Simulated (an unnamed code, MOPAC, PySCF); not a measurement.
Species: CCl2 (charge 0, singlet). SMILES: [C](Cl)Cl
Geometry: optimised at B3LYP-D3(BJ)/def2-TZVP (unnamed code).

Wanted: vertical ionisation energy to the doublet, in eV. Set-up: open shells spin-unrestricted; non-relativistic; no spin-orbit coupling; each state is the SCF solution reached for its charge and spin; six Cartesian d functions in 6-31G* and its kin unless marked 5d; no dispersion term unless named. First-principles rows: single points at B3LYP-D3(BJ) geometries (unnamed code). Semi-empirical rows: differences of heats of formation at the shared geometry for vertical values.

```csv
species,coefficient,"E at PBE/6-31G* (unnamed code), Eh","E at M06-2X/def2-TZVPD (PySCF), Eh","heat of formation at PM3 (MOPAC), kcal/mol"
"charge 1, doublet",+1,-957.58103,-958.01619,282.05
"charge 0, singlet",-1,-957.93734,-958.38966,64.47
```

 1 Eh = 27.2114 eV and 1 eV = 23.0605 kcal/mol.

Compute it at each level from the table.


- PBE/6-31G*: the sum of coefficient times E is 0.35631 Eh, or 9.696 eV. Result: 9.70 eV.
- M06-2X/def2-TZVPD: the sum of coefficient times E is 0.37347 Eh, or 10.163 eV. Result: 10.16 eV.
- PM3: the sum of coefficient times heat of formation is 217.58 kcal/mol, or 9.44 eV.
